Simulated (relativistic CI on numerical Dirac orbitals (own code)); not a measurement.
**Electric-dipole lines of Cf⁸⁹⁺**

Computed by Dirac-Coulomb-Breit CI, orbitals from a KLI potential per configuration, model QED, unscaled Slater integrals (own radial code, finite nucleus).

Configurations in the expansion (outside the closed core 1s2): 2s2 2p5, 2s 2p6, 2s2 2p4 3s, 2s2 2p4 3p, 2s2 2p4 3d, 2p6 3s, 2p6 3p, 2p6 3d, 2s 2p5 3s, 2s 2p5 3p, 2s 2p5 3d, 2s2 2p4 4s, 2s2 2p4 4p, 2s2 2p4 4d, 2s2 2p4 4f, 2s2 2p3 3s2. Levels of other configurations are missing.

| λ vac (Å) | Lower | Upper | A (s⁻¹) | log gf | S velocity/length |
| --- | --- | --- | --- | --- | --- |
| 0.5510 | 2s2 2p5 2P°_1/2 [2] | 2s2 2p4 4d 2D_3/2 [160] | 3.41e+15 | -0.21 | 0.99 |
| 0.5523 | 2s2 2p5 2P°_3/2 [1] | 2s2 2p4 4d 2P_3/2 [82] | 2.56e+15 | -0.33 | 0.98 |
| 0.5523 | 2s2 2p5 2P°_3/2 [1] | 2s2 2p4 4d 2D_5/2 [81] | 2.60e+15 | -0.15 | 0.99 |
| 0.5586 | 2s2 2p5 2P°_1/2 [2] | 2s2 2p4 3d 2D_3/2 [139] | 4.36e+15 | -0.09 | 0.99 |
| 0.5608 | 2s2 2p5 2P°_3/2 [1] | 2s2 2p4 3d 2D_3/2 [61] | 5.96e+15 | 0.05 | 0.99 |
| 0.5610 | 2s2 2p5 2P°_3/2 [1] | 2s2 2p4 3d 2F_5/2 [60] | 4.29e+15 | 0.08 | 0.99 |
| 0.5610 | 2s2 2p5 2P°_3/2 [1] | 2s2 2p4 3d 2P_1/2 [59] | 6.22e+15 | -0.23 | 0.98 |
| 0.5611 | 2s 2p6 2S_1/2 [3] | 2s 2p5 3d 4D°_1/2 [186] | 6.16e+15 | -0.24 | 0.99 |
| 0.5613 | 2s 2p6 2S_1/2 [3] | 2s 2p5 3d 2P°_3/2 [185] | 5.51e+15 | 0.02 | 0.99 |
| 0.5617 | 2s2 2p5 2P°_3/2 [1] | 2s2 2p4 3d 4F_5/2 [57] | 1.61e+15 | -0.34 | 0.99 |
| 0.5910 | 2s2 2p5 2P°_3/2 [1] | 2s 2p5 3p 2D_5/2 [38] | 1.80e+15 | -0.25 | 0.99 |
| 0.7256 | 2s2 2p5 2P°_3/2 [1] | 2s2 2p4 3d 2D_5/2 [25] | 3.07e+15 | 0.16 | 1.00 |
| 0.7256 | 2s2 2p5 2P°_1/2 [2] | 2s2 2p4 3d 2P_1/2 [84] | 8.64e+15 | 0.13 | 0.99 |
| 0.7260 | 2s2 2p5 2P°_1/2 [2] | 2s2 2p4 3d 2D_3/2 [83] | 8.70e+15 | 0.44 | 0.99 |
| 0.7263 | 2s 2p6 2S_1/2 [3] | 2s 2p5 3d 2P°_3/2 [119] | 6.67e+15 | 0.32 | 0.99 |
| 0.7281 | 2s2 2p5 2P°_3/2 [1] | 2s2 2p4 3d 2P_3/2 [24] | 6.48e+15 | 0.31 | 0.99 |
| 0.7282 | 2s2 2p5 2P°_3/2 [1] | 2s2 2p4 3d 2D_5/2 [23] | 5.74e+15 | 0.44 | 0.99 |
| 0.7303 | 2s 2p6 2S_1/2 [3] | 2s 2p5 3d 2P°_1/2 [116] | 9.29e+15 | 0.17 | 0.99 |
| 0.7318 | 2s 2p6 2S_1/2 [3] | 2s 2p5 3d 2D°_3/2 [115] | 2.85e+15 | -0.04 | 0.99 |
| 1.6789 | 2s2 2p4 3p 2D°_5/2 [7] | 2s2 2p4 4d 2F_7/2 [66] | 3.13e+14 | 0.02 | 0.98 |
| 1.9967 | 2s2 2p4 3p 4D°_7/2 [10] | 2s 2p5 3p 2D_5/2 [102] | 2.70e+14 | -0.01 | 0.97 |
| 2.0177 | 2s2 2p5 2P°_3/2 [1] | 2s 2p6 2S_1/2 [3] | 3.89e+14 | -0.32 | 1.00 |
| 2.0434 | 2s2 2p4 3s 4P_5/2 [4] | 2s 2p5 3s 4P°_5/2 [34] | 1.83e+14 | -0.16 | 1.02 |
| 2.0703 | 2s2 2p4 3p 2D°_5/2 [11] | 2s2 2p4 4d 2F_7/2 [79] | 2.86e+14 | 0.17 | 0.99 |
| 2.0705 | 2s2 2p4 3p 4D°_7/2 [10] | 2s2 2p4 4d 4F_9/2 [78] | 4.54e+14 | 0.46 | 0.99 |
| 2.1254 | 2s2 2p4 3d 2G_7/2 [58] | 2s2 2p4 4f 2H°_9/2 [167] | 9.09e+14 | 0.79 | 1.00 |
| 2.1299 | 2s2 2p4 3d 2F_7/2 [15] | 2s2 2p4 4f 2G°_9/2 [85] | 9.06e+14 | 0.79 | 1.00 |
| 2.1302 | 2s2 2p4 3d 4F_5/2 [57] | 2s2 2p4 4f 4G°_7/2 [163] | 7.92e+14 | 0.63 | 1.00 |
| 2.1306 | 2s2 2p4 3d 2D_3/2 [19] | 2s2 2p4 4f 2F°_5/2 [99] | 8.43e+14 | 0.54 | 0.99 |
| 2.1307 | 2s2 2p4 3d 4D_3/2 [16] | 2s2 2p4 4f 2F°_5/2 [87] | 4.80e+14 | 0.29 | 0.99 |
| 2.1309 | 2s2 2p4 3d 4D_5/2 [17] | 2s2 2p4 4f 2F°_5/2 [87] | 3.44e+14 | 0.15 | 0.99 |
| 2.1310 | 2s2 2p4 3d 4D_5/2 [17] | 2s2 2p4 4f 2G°_7/2 [86] | 6.69e+14 | 0.56 | 1.00 |
| 2.2248 | 2s2 2p4 3d 4D_7/2 [71] | 2s2 2p4 4f 4F°_9/2 [171] | 8.61e+14 | 0.81 | 1.00 |
| 2.2262 | 2s2 2p4 3d 2G_9/2 [73] | 2s2 2p4 4f 2H°_11/2 [175] | 9.20e+14 | 0.91 | 1.00 |
| 2.2289 | 2s2 2p4 3d 4F_9/2 [20] | 2s2 2p4 4f 4G°_11/2 [93] | 9.19e+14 | 0.91 | 1.00 |
| 2.2291 | 2s2 2p4 3d 2F_7/2 [21] | 2s2 2p4 4f 2G°_9/2 [94] | 7.92e+14 | 0.77 | 1.00 |
| 2.2337 | 2s2 2p4 3d 2F_7/2 [77] | 2s2 2p4 4f 2G°_9/2 [179] | 6.57e+14 | 0.69 | 1.00 |
| 2.2358 | 2s2 2p4 3d 2D_5/2 [25] | 2s2 2p4 4f 2F°_7/2 [101] | 8.84e+14 | 0.72 | 0.99 |
| 2.2365 | 2s2 2p4 3d 2P_1/2 [22] | 2s2 2p4 4f 2D°_3/2 [95] | 5.87e+14 | 0.25 | 0.99 |
| 2.2499 | 2s2 2p4 3d 2D_5/2 [23] | 2s2 2p4 4f 2F°_7/2 [96] | 6.75e+14 | 0.61 | 1.00 |
| 2.2499 | 2s2 2p4 3d 2P_3/2 [24] | 2s2 2p4 4f 2D°_5/2 [98] | 5.97e+14 | 0.43 | 1.00 |
| 6.9996 | 2s2 2p4 3s 2S_1/2 [6] | 2s2 2p4 3p 2P°_3/2 [14] | 2.66e+13 | -0.11 | 1.01 |
| 7.0563 | 2s2 2p4 3s 4P_5/2 [4] | 2s2 2p4 3p 2D°_5/2 [11] | 1.56e+13 | -0.15 | 1.00 |
| 7.0603 | 2s2 2p4 3s 4P_5/2 [4] | 2s2 2p4 3p 4D°_7/2 [10] | 2.96e+13 | 0.25 | 1.03 |
| 7.1079 | 2s2 2p4 3p 2D°_5/2 [7] | 2s2 2p4 3d 2F_7/2 [15] | 2.07e+13 | 0.10 | 1.06 |

Terms are leading LS components. Brackets give the number of a level in order of energy, since labels repeat. The list gives strong lines, with weight on those to low levels, among the lowest 193 of 205 levels, so that lines to higher ones, which can be the strongest, are missing. Levels whose partners in the same complex of configurations lie outside the list can be far off, and so can their lines. Rates are taken at the computed energies, electric ones in the length gauge. A velocity-to-length ratio far from 1 marks an uncertain rate.

At this charge energies of transitions that change n are usually good to better than 1 %, and those within a shell (Δn = 0) to a few per cent.

LS names give the leading component of a level, which can be under half, so a name can repeat, a term be missing and a line seem to break the LS rules.

Time and hardware: the calculation behind this took 0.84 s of wall time on one thread (processor not recorded).
